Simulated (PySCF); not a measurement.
Method: PBE-D3(BJ)/def2-TZVP // CAM-B3LYP-D3(BJ)/def2-TZVP (PySCF). All species are isolated molecules in the gas phase. Excitations are Tamm–Dancoff values on a coarser integration grid. The basis has no diffuse functions, so Rydberg states are missing or too high.

Reference species (SMILES): `N(B)=C=C` (neutral, multiplicity 1).

```
Property                                       Result
-------------------------------------------  --------
brightest of the four lowest singlets (TDA)   5.28 eV
HOMO–LUMO gap                                 3.91 eV
HOMO                                         -6.01 eV
```

After one change: the brightest of the four lowest singlets (TDA) stays essentially unchanged; the HOMO–LUMO gap rises by 0.61 eV; the HOMO decreases by 0.16 eV.

Q: What was changed between the two runs? The new species is one of these.
A. `[H]/B=C/N=C`
B. `[H]/N=C\B=C`
C. `B=NC=C`
D. `BNC#C`

A: D, `BNC#C`
